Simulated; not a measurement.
Calculated with an electronic-structure code (gas phase, PBE0-D4/def2-TZVP geometries, no zero-point term in ΔE). CBS: MP2 limit from def2 TZ/QZ plus the TZ coupled-cluster correction, frozen cores. This one scheme is used for every species. Functionals use def2-TZVPP. B3LYP here is the variant with VWN-RPA as its local correlation; programs differ in this. Each species was taken in one conformer, which may not be the lowest.

Reaction (ligand exchange at the Si–S bond): `COCS[SiH3]` + `OC(O)(O)O` → `OC(O)(O)O[SiH3]` + `COCS`

| level | ΔE (kJ/mol) | difference from CCSD(T)/CBS |
| --- | --- | --- |
| B3LYP-D4 | -25.5 | -2.1 |
| ωB97M-V | -24.1 | -0.7 |
| B2PLYP | -27.7 | -4.3 |
| PBE | -12.2 | 11.2 |
| PBE0 | -14.7 | 8.7 |
| B3LYP | -28.4 | -5.0 |
| CCSD/def2-TZVPP | -28.3 | -4.9 |
| CCSD(T)/def2-TZVPP | -25.4 | -2.0 |
| HF/def2-QZVPP | -41.5 | -18.1 |
| CCSD/CBS(def2) | -26.2 | -2.8 |
| CCSD(T)/CBS | -23.4 | 0 |

Largest T1 diagnostic among the species: 0.012.

In def2-TZVPP, CCSD(T) changes the Hartree–Fock value by +14.3 kJ/mol (the triples alone add +2.9 kJ/mol) and MP2 changes it by +16.6 kJ/mol.

CCSD(T)/CBS has its own doubt, a few kJ/mol and more with outer-core shells, so smaller differences from it don't rank the levels.

Wall times of runs on species here (9 to 13 atoms): PBE0-D4/def2-TZVPP single point (4 runs), 3 to 3.6 s each on 2 to 4 threads; CCSD(T)/def2-TZVPP single point (4 runs), 7 s to 5.5 min each on 2 to 4 threads, plus one NVIDIA H100 GPU for one of the runs. They ran on various AMD EPYC and Arm Neoverse processors. The hosts and some GPUs were shared, and the program was a development build.
